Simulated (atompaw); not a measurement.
PBEsol PAW (atompaw) dataset for hydrogen (H), scalar-relativistic all-electron reference.

atompaw 4.2.0.5 was run on this input:

```
H 1
GGA-PBESOL scalarrelativistic loggrid 1500 logderivrange -2 5 176
1 0 0 0 0 0
1 0 1
0 0 0
v
1
1.70 1.65 1.50 1.30
y
4
n
y
0.05
y
2.3
n
bloechl besselshape
bessel
PWSCFOUT
UPFDX 0.0125d0 UPFXMIN -7.d0 UPFZMESH 1.d0
END
```

Command:

```bash
atompaw < H.input > H.log
```

Resulting log (summary file):

```
Completed calculations for H (AE)

 Exchange-correlation type: GGA, Perdew-Burke-Ernzerhof modified (PBEsol)

 Radial integration grid is logarithmic
 r0 =   6.3033849E-03 h =   6.3033849E-03   n =      1500 rmax =   8.0000000E+01

 Scalar relativistic calculation

 AEatom converged in  19 iterations
   nz     =   1.00
   delta  =       1.195890242575E-18

 All Electron Orbital energies:
  n  l      occupancy      energy
  1  0      1.0000000E+00 -4.6539246E-01

 Total energy
   Total                    :       -0.89979651018982

 ---
 Completed calculations for H (SC)

 Exchange-correlation type: GGA, Perdew-Burke-Ernzerhof modified (PBEsol)

 Radial integration grid is logarithmic
 r0 =   6.3033849E-03 h =   6.3033849E-03   n =      1500 rmax =   8.0000000E+01

 Scalar relativistic calculation

 SCatom converged in   1 iterations
   nz     =   1.00
   delta  =       3.480550954551E-20

 Valence Electron Orbital energies:
  n  l      occupancy      energy
   1  0      1.0000000E+00 -4.6539246E-01

 Total energy
   Total                    :       -0.89979651018981
   Valence                  :       -0.89979651018981

 PAW parameters:
       lmax =            1
         rc =    1.6938819466090866
        irc =          889
   rc_shape =    1.6515501661696375
    rc_vloc =    1.5019811734891018
    rc_core =    1.2984252790323771
   Vloc: truncated form - Vps(r)=A.sin(qr)/r for r<rc
   Projector type: Bloechl + Gram-Schmidt ortho.
   Bessel compensation charge shape zeroed at   1.6516E+00

 Number of basis functions     4
 No.   n  nodes  l      Energy         Cp coeff         Occ
  1    1    0    0   -0.4653925E+00  0.2463830E+01  0.1000000E+01
  2  999    1    0    0.4000000E+01  0.3875149E+01  0.0000000E+00
  3  999    0    1    0.5000000E-01  0.1104729E+01  0.0000000E+00
  4  999    1    1    0.2300000E+01  0.3564643E+02  0.0000000E+00

 Eigenvalues of overlap operator (in the basis of projectors):
    1        2.00955290E-01
    2        9.12841445E-01
    3        4.58644653E+00
    4        4.79781797E+00

 Orbital leakage outside PAW augmentation regions
   orb  is_core?  %out_of_sphere
   1 0    F          39.97

 Summary of PAW energies
   Total valence energy     :     -0.89979775972781
   Smooth energy            :      0.63386910091368
   One center               :     -1.53366686064148
   Smooth kinetic           :      0.68922287147804
   Vloc energy              :      0.13584935386469
   Smooth exch-corr         :     -0.42524535632467
   One-center xc            :     -0.05411553468043
```

The run took about 0.44 s on one core of a shared server CPU.
